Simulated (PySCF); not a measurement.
Magnetic shielding above rings: a mixed set.

Probes without a nucleus sit at each ring's centroid and 1 Å off its mean plane on both sides; NICS is minus the shielding there, NICSzz its component along the normal. Level: GIAO PBE0/pcSseg-1 (PySCF, non-relativistic, gas phase) on the GFN2-xTB geometries, one conformer each. Atom numbers follow the mapped SMILES.

Problem. Order these rings by mean NICS(1)zz, lowest (most negative) first (ppm).
A. ring C3–C4–O5–C6–C10 in `[N:1]#[C:2][c:3]1[cH:4][o:5][c:6]([C:7](=[O:8])[F:9])[cH:10]1`
B. ring C3–P4–C5–P6–C7–C8 in `[CH2:1]=[CH:2][c:3]1[p:4][cH:5][p:6][cH:7][c:8]1[C:9]([CH3:10])=[O:11]`
C. ring C3–C4–N5–C6–C8 in `[CH:1]#[C:2][C@@H:3]1[CH2:4][NH:5][C:6](=[O:7])[C@H:8]1[S:9][CH3:10]`
D. ring C3–S5–C6–S7–C8 in `[CH:1]#[C:2][C@@:3]1([CH3:4])[S:5][CH2:6][S:7][C@@H:8]1[CH:9]([F:10])[F:11]`
E. ring P3–C5–C6–Si7–C8–C9 in `[CH3:1][CH2:2][P:3]1(=[NH:4])[CH2:5][CH2:6][SiH2:7][CH2:8][CH2:9]1`
F. ring C2–C3–C4–C6–C8 in `[F:1][C@@H:2]1[CH2:3][C:4](=[S:5])[C@@H:6]([Cl:7])[CH2:8]1`
G. ring P2–C5–C6–C7–C8–C9 in `[CH3:1][P:2]1(=[N:3][SiH3:4])[CH2:5][CH2:6][CH2:7][CH2:8][CH2:9]1`

Solution. A (-24.9), B (-23.9), D (-7.6), C (-4.1), F (-2.7), G (2.5), E (4.8).

| SMILES | ring | NICS(0) | NICS(1) | NICS(1)zz | HOMA | rms pucker (Å) | ring atoms with four or more neighbours |
| --- | --- | --- | --- | --- | --- | --- | --- |
| N#Cc1coc(C(=O)F)c1 | 5-membered ring with O; formal bonds all aromatic | -12.6 | -10.6 | -24.9 | 0.60 | 0.00 | 0 |
| C=Cc1pcpcc1C(C)=O | 6-membered ring with 2 P; formal bonds all aromatic | -6.7 | -9.8 | -23.9 | 0.87 | 0.03 | 0 |
| C#C[C@@]1(C)SCS[C@@H]1C(F)F | 5-membered ring with 2 S; formal bonds all single | -10.7 | -5.2 | -7.6 | – | 0.25 | 3 |
| C#C[C@@H]1CNC(=O)[C@H]1SC | 5-membered ring with N; formal bonds all single | -5.6 | -3.0 | -4.1 | – | 0.12 | 3 |
| F[C@@H]1CC(=S)[C@@H](Cl)C1 | 5-membered carbocycle; formal bonds all single | 1.9 | -2.8 | -2.7 | – | 0.15 | 4 |
| CP1(=N[SiH3])CCCCC1 | 6-membered ring with P; formal bonds all single | -2.8 | -2.5 | 2.5 | – | 0.24 | 6 |
| CCP1(=N)CC[SiH2]CC1 | 6-membered ring with P and Si; formal bonds all single | -1.8 | -1.9 | 4.8 | – | 0.30 | 6 |

NICS(0) gives another order. The isotropic NICS(1) gives the same order. HOMA uses Krygowski's 1993 parameters; it is left out where a ring has a four-coordinate atom, a triple bond, no multiple bond or a kind of bond without parameters. NICS(1) and NICS(1)zz are means over the two faces.

Run times: 7 timed runs behind this (PBE0/pcSseg-1 NMR shielding; inputs of 12 to 25 atoms) needed 49 s to 2.1 min of wall time each (median 57 s), on one thread of various Arm Neoverse and Intel Xeon processors (where recorded). Some hosts were shared with other jobs, which can slow a run.
